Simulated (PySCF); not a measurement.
Input for PySCF:
```python
from pyscf import gto, scf, dft

mol = gto.M(
    atom='''
F     1.41212890   -1.18630215   -1.06252036
C     0.52827058   -0.71423158   -0.16196939
F     1.13173355   -0.65140063    1.03210657
C    -0.90980440   -1.08418446   -0.26711447
C    -0.45588052    0.32272180   -0.59419619
Cl   -0.86938144    1.63017992    0.49763455
H    -1.21821637   -1.72374931   -1.07948023
H    -1.43963787   -1.23667701    0.66073034
H    -0.43293729    0.64085788   -1.62763288
''',
    basis='pcseg-0',
    verbose=4,
    max_memory=1800,
)

mf = dft.RKS(mol)
mf.xc = 'camb3lyp'
mf = mf.density_fit(auxbasis='def2-universal-jkfit')
mf.kernel()
```

Question: What does this run give for the dipole moment, HOMO energy, Mulliken (on the basis functions themselves) charges in atom order, total energy, nuclear repulsion energy, HOMO-LUMO gap?

Answer: 
| Quantity | Result |
|---|---|
| dipole moment | 2.45 D |
| HOMO energy | -9.69 eV |
| Mulliken (on the basis functions themselves) charges in atom order | F1 -0.32, C2 0.63, F3 -0.31, C4 -0.38, C5 -0.49, Cl6 0.05, H7 0.26, H8 0.27, H9 0.29 |
| total energy | -774.415590 Ha |
| nuclear repulsion energy | 299.7319 Eh |
| HOMO-LUMO gap | 11.27 eV |
